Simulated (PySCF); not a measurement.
Here is a job for PySCF.
```python
from pyscf import gto, scf

mol = gto.M(
    atom='''
F    -1.069555   -1.297311    0.037321
Ge    0.000000    0.000000   -0.000000
F     1.658496   -0.277901   -0.022770
F    -0.588941    1.575212   -0.014551
''',
    basis='def2-sv(p)',
    charge=1,
    spin=0,
    verbose=4,
)

mf = scf.RHF(mol)
mf = mf.density_fit(auxbasis='def2-universal-jkfit')
mf.kernel()
mf.analyze()
```

Task: What does this run give for the HOMO-LUMO gap, total energy, HOMO energy?

Result: 
```
Item                   Value
-------------  -------------
HOMO-LUMO gap       18.47 eV
total energy   -2372.8795 Eh
HOMO energy        -25.73 eV
```
